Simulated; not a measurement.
All-electron atom: Ts I in [Rn] 5f14 6d8 7s2 7p5 7d2 (a chosen configuration; the ground configuration is not known). Calculated with a radial shooting solver on a logarithmic mesh with Libxc functionals: scalar-relativistic Kohn-Sham, r2SCAN, spin-polarised, spherical densities, finite nucleus; open shells are filled with parallel spins first (spin-orbit coupling, left out, can overturn this in heavy ions); meta-GGA in the generalised Kohn-Sham scheme; Fermi nuclear charge, rms radius 6.13 fm (estimated from 0.836 A^(1/3) + 0.57 fm).

X-ray form factor f0, the Fourier transform of the density (f0(0) = 117):

| sin(theta)/lambda (1/angstrom) | f0 (electrons) |
|---|---|
| 0.05 | 114.717 |
| 0.1 | 110.009 |
| 0.15 | 104.667 |
| 0.2 | 99.233 |
| 0.25 | 94.018 |
| 0.3 | 89.128 |
| 0.4 | 80.277 |
| 0.5 | 72.507 |
| 0.6 | 65.759 |
| 0.8 | 55.010 |
| 1 | 47.053 |
| 1.25 | 39.749 |
| 1.5 | 34.398 |
| 2 | 26.628 |

Time and hardware: the run behind this took 0.44 s (wall time) on one thread (processor not recorded).
